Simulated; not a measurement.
The gradient vanishes at this geometry of HfF4 (point group C4v).

```xyz
5

Hf     0.0000     0.0000     0.2657
F      1.9096     0.0000    -0.0664
F      0.0000     1.9096    -0.0664
F     -1.9096     0.0000    -0.0664
F      0.0000    -1.9096    -0.0664
```
Charge 0, spin multiplicity 1.

Question: Is this stationary point a minimum or a saddle point for PBE/def2-TZVP with def2 ECPs, restricted? Give the evidence from the Hessian.

Answer: First-order saddle, 164i cm⁻¹. Vibrational wavenumbers (cm⁻¹): 164i, 90, 189, 189, 267, 572, 593, 593, 644. The lowest imaginary mode moves mainly F2, F3, F4, F5. Stepping along it and relaxing lowers the energy by 50.9 kcal/mol: the bonds are kept, in a shape that is tetrahedral (that point against this one: sorted bond angles differing by up to 51°), and the point group is then Td (minimum). Spin–orbit coupling is left out, which matters for heavy atoms.
